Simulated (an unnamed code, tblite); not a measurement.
Removing and adding an electron: VCl2(IH)2 (C6H8Cl2N4V). The state is a quartet with charge 0. Geometry: r2SCAN-D4/def2-SVP. The unnamed code, gas phase; energy differences of separate SCF runs; the oxidised species was run as a triplet alone; the reduced species was run as a quintet alone.

Cartesian coordinates in Å:
```
V -1.148 1.524 -0.094
Cl 0.075 2.489 -1.909
Cl -2.521 0.757 1.708
C 0.577 1.220 1.003
N 0.695 0.726 2.263
C 2.008 0.679 2.684
C 2.757 1.164 1.645
N 1.860 1.483 0.645
H -0.149 0.462 2.772
H 2.307 0.315 3.664
H 3.831 1.303 1.548
H 2.047 1.889 -0.272
C -1.271 -0.300 -1.059
N -0.756 -0.646 -2.267
C -1.049 -1.951 -2.605
C -1.784 -2.455 -1.565
N -1.900 -1.430 -0.648
H -0.238 0.051 -2.804
H -0.725 -2.414 -3.535
H -2.221 -3.440 -1.417
H -2.396 -1.427 0.243
```

The xTB rows come from tblite.

| level | −HOMO (eV) | vertical IE (eV) | −LUMO (eV) | vertical EA (eV) | HOMO–LUMO gap (eV) | IE − EA (eV) | remarks |
| --- | --- | --- | --- | --- | --- | --- | --- |
| GFN1-xTB | – | 11.67 | – | 5.91 | – | 5.76 | – |
| GFN2-xTB | – | 10.40 | – | 4.38 | – | 6.02 | – |
| PBE-D4/def2-TZVP | 2.84 | 5.68 | 1.74 | -0.39 | 1.10 | 6.06 | HOMO above zero (-1 quintet) |
| r2SCAN-D4/def2-TZVP | 3.31 | 5.91 | 1.45 | -0.50 | 1.86 | 6.41 | HOMO above zero (-1 quintet) |
| PBE0-D4/def2-TZVP | 4.76 | 6.08 | 0.50 | -0.62 | 4.25 | 6.70 | HOMO above zero (-1 quintet) |

  At PBE0-D4/def2-TZVP the lowest empty level of the quartet has β spin (-0.86 eV), and filling it gives a triplet, which wasn't run; the affinity to the quintet shown is then probably not the largest one. A HOMO above zero means that the electron is unbound at that level or that self-interaction error raises the level; the energy of removing that electron tells which. HOMO and LUMO are the levels of the spin that leaves or enters (xTB has no such levels and no spin-polarisation term). Other spin states of the ions may lie lower, which would lower the ionisation energy or raise the affinity. Raw xTB energy differences between charge states are shifted by several eV; the methods need an empirical correction for them. Sets without diffuse functions give affinities that are too small. A negative affinity means that the extra electron isn't bound; its size then hangs on the basis.

Wall time of the runs with 21 atoms in the input: PBE-D4/def2-TZVP single point in the unnamed code (3 runs), 6.5 to 17 s each on 8 threads; r2SCAN-D4/def2-TZVP single point in the unnamed code (3 runs), 14 to 42 s each on 8 threads; PBE0-D4/def2-TZVP single point in the unnamed code (3 runs), 25 to 58 s each on 8 threads. They ran on Intel Xeon 6975P-C. The times give a sense of scale, and aren't a controlled comparison. The hosts were shared, and the unnamed code was a development build.
